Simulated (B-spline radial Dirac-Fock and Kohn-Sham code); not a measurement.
# Dipole and non-dipole photoemission parameters of Np 4f5/2

System: neutral neptunium, [Rn] 5f4 6d1 7s2; threshold 414.0 eV (tabulated edge). Calculated with a B-spline atomic structure program, using Dirac-Hartree-Slater photoionisation with a Latter tail; cross sections with all multipoles, angular parameters from the dipole term and its interference with E2.

The run's input, task.json:

```json
{"items": [{
  "Z": 93,
  "q": 0,
  "cfg": [[1, 0, 2], [2, 0, 2], [2, 1, 6], [3, 0, 2], [3, 1, 6], [3, 2, 10], [4, 0, 2], [4, 1, 6], [4, 2, 10], [4, 3, 14], [5, 0, 2], [5, 1, 6], [5, 2, 10], [5, 3, 4], [6, 0, 2], [6, 1, 6], [6, 2, 1], [7, 0, 2]],
  "A": 237,
  "rrms": 5.7436,
  "do": "xps",
  "hv": [60, 74.2, 81.2, 100.0, 124.0, 150, 180.0, 184.0, 200, 207.0, 304.0, 343.0, 346.0, 400, 713.0, 753.0, 1300.0, 1330.0, 1830.0, 1940.0, 2984.4, 3390.0, 4000, 5030.0, 6000, 7150.0, 9930.0, 10900.0, 13600.0, 15000],
  "edges": {"K": 118669.0, "L1": 22427.0, "L2": 21600.0, "L3": 17610.0, "M1": 5739.0, "M2": 5366.0, "M3": 4435.0, "M4": 3849.0, "M5": 3664.0, "N1": 1501.0, "N2": 1328.0, "N3": 1085.0, "N4": 816.0, "N5": 771.0, "N6": 414.0, "N7": 403.0, "O1": 338.0, "O2": 274.0, "O3": 206.0, "O4": 109.0, "O5": 101.0}
}]}
```

Command: `python xray2_run.py task.json out`

For linearly polarised light dσ/dΩ = σ/(4π) [1 + β P₂(cos θ) + (δ + γ cos²θ) sin θ cos φ], with θ from the polarisation vector and φ the angle between the beam and the projection of the electron momentum on the plane normal to the polarisation.

```
hν (eV)  σ (kb)      β       γ      δ
    713    1430  0.380  -0.036  0.004
    753    1330  0.418  -0.040  0.006
   1300     430  0.836  -0.011  0.040
   1330     406  0.849  -0.006  0.042
   1830     171  0.994   0.101  0.069
   1940     144  1.012   0.129  0.074
 2984.4    38.1  1.076   0.409  0.120
   3390    25.0  1.075   0.514  0.135
   4000    14.2  1.063   0.662  0.159
   5030    6.32  1.027   0.884  0.197
   6000       ?      ?       ?      ?
   7150    1.71  0.944   1.246  0.272
   9930   0.473  0.848   1.584  0.365
  10900   0.325  0.818   1.678  0.396
  13600   0.131  0.747   1.894  0.480
  15000  0.0873  0.715   1.987  0.522
```

Question: Give the values at 6000 eV.

Answer: σ = 3.31 kb, β = 0.989, γ = 1.063, δ = 0.232.
